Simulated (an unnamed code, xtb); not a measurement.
One start, two levels: [SnH2(OH)3]−, start shape: pentagonal planar.

```xyz
9

Sn     0.4920    -0.1325     0.0471
O      0.3845     1.3654    -1.3279
H      0.6346     2.2428    -0.9985
O     -1.3801     0.6640     0.1294
H     -2.0287     0.2486    -0.4602
O     -0.5575    -1.1381     1.4728
H     -1.0405    -1.9165     1.1538
H      1.5065    -1.3084     0.7096
H      1.9893    -0.0253    -0.7259
```
Charge -1, spin multiplicity 1.

With GFN2-xTB as run in xtb the first stationary point (minimum) lies 442.1 kJ/mol below the start; the intended bonds are there, in a shape that is distorted trigonal bipyramidal, trans O/O; point group C1.

Task: What does PBE-D3(BJ)/def2-TZVPD with def2 ECPs, restricted in the unnamed code give from the same start?

Result: The same connectivity: the first stationary point (minimum) lies 559.2 kJ/mol below the start; the intended bonds are there, in a shape that is trigonal bipyramidal, trans O/O; point group C1.
Bonds (Å): Sn1–O2 2.154, Sn1–O4 2.051, Sn1–O6 2.100, Sn1–H8 1.760, Sn1–H9 1.746, O2–H3 0.972, O4–H5 0.977, O6–H7 0.973; angles (°): O2–Sn1–O4 84.3, O2–Sn1–O6 170.3, O2–Sn1–H8 90.8, O2–Sn1–H9 91.1, O4–Sn1–O6 86.5, O4–Sn1–H8 123.6, O4–Sn1–H9 117.4, O6–Sn1–H8 91.8, O6–Sn1–H9 95.8, H8–Sn1–H9 118.9, Sn1–O2–H3 106.1, Sn1–O4–H5 99.8, Sn1–O6–H7 103.9.  Bonds are judged by distance (1.2 times the sum of covalent radii, 1.32 for bridging hydrogen, 1.5 where pieces are held stiffly; atoms across a flat four-ring of two O, N, S or halogen bridges, and doubly bridged s-block atoms, are not joined).
